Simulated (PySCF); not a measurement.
Al(H)2(Cl)(SH2) (AlClH4S), SMILES S.[AlH2][Cl] (of its parts, which are bonded in the computed structure), neutral, multiplicity 1.

The structure is a stationary point at B3LYP-D3(BJ)/def2-TZVP.

All values below come from B3LYP/def2-TZVPD run with PySCF.

Symmetry labels are those of the subgroup Cs that the program uses (full group Cs).

Computed valence orbital energies around the gap with their symmetry:
| orbital | symmetry | energy (eV) |
|---|---|---|
| HOMO−7 | A" | -13.78 |
| HOMO−6 | A' | -12.28 |
| HOMO−5 | A' | -11.34 |
| HOMO−4 | A' | -9.56 |
| HOMO−3 | A' | -9.02 |
| HOMO−2 | A" | -8.87 |
| HOMO−1 | A' | -8.26 |
| HOMO | A" | -7.77 |
| LUMO | A" | -1.11 |
| LUMO+1 | A' | -1.09 |
| LUMO+2 | A' | -0.20 |
| LUMO+3 | A' | 0.00 |
